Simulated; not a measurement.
SbSe, multiplicity 4 (an excited quartet state; the ground state is a ²Π doublet, as in NO, and has a shorter, stiffer bond), most abundant isotopes (79.9165 and 120.9038 u). Constants from fifth-degree fits in 1/R to seven points on the lowest quartet solution found; no spin–orbit coupling, no relativity up to Kr; ω_e x_e and α_e move by some per cent with the fit.

Correlated levels freeze the inner cores; with def2 sets outer-core shells near the valence are correlated too.

Codes used: the program with Gaussian orbitals. Each number belongs to the level named beside it. In def2 rows elements past Kr take small-core potentials, without spin–orbit coupling.

```
level               r_e (Å)  ω_e (cm⁻¹)  ω_e x_e (cm⁻¹)  α_e (cm⁻¹)
------------------  -------  ----------  --------------  ----------
PBE/def2-TZVPP       2.6117       226.3           0.518    0.000162
CCSD(T)/def2-TZVPP   2.5933       231.2           0.588    0.000173
```

Task: Derive the rotational constants, the centrifugal constant, the fundamental, the zero-point energy and the force constant.

Result: 
μ = 48.11371 u.
- PBE/def2-TZVPP: B_e = 16.8576/(μ r_e²) = 0.051368 cm⁻¹; B₀ = B_e − α_e/2 = 0.051287 cm⁻¹; D = 4B_e³/ω_e² = 1.06e-08 cm⁻¹; fundamental ω_e − 2ω_e x_e = 225 cm⁻¹; zero-point energy ω_e/2 − ω_e x_e/4 = 113 cm⁻¹; k = μ(2πcω_e)² = 145 N/m
- CCSD(T)/def2-TZVPP: B_e = 16.8576/(μ r_e²) = 0.052098 cm⁻¹; B₀ = B_e − α_e/2 = 0.052012 cm⁻¹; D = 4B_e³/ω_e² = 1.06e-08 cm⁻¹; fundamental ω_e − 2ω_e x_e = 230 cm⁻¹; zero-point energy ω_e/2 − ω_e x_e/4 = 115 cm⁻¹; k = μ(2πcω_e)² = 152 N/m
